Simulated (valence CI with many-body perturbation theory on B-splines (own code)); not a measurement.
## Which ion has this spectrum?

A relativistic CI+MBPT calculation for an atom or ion with 7 electrons gives these levels (eV):

```
  J  Parity      E     g
3/2     odd      0  1.26
3/2     odd   8198  1.40
5/2     odd   8213  1.11
1/2     odd   8316  0.54
5/2    even   8813  1.39
1/2    even   8998  1.90
3/2    even   9000  1.13
3/2     odd  16562  1.25
3/2    even  17079  1.56
5/2    even  17119  1.24
3/2    even  17254  0.94
1/2    even  17256  1.29
1/2    even  17389  1.96
1/2     odd  17577  0.62
```

The energies are calculated, and their last digits are not significant.

Question: Which is it?
A. Hs101+
B. Sg99+
C. Mt102+
D. Lr96+

Answer: B. Sg99+, ground level (2s^2 2p1/2^2 2p3/2) J=3/2.

Cost: the calculation behind this took 2.8 min of wall time on one thread of Intel Xeon Platinum 8581C (Emerald Rapids). The host was shared with other jobs, which can slow a run.
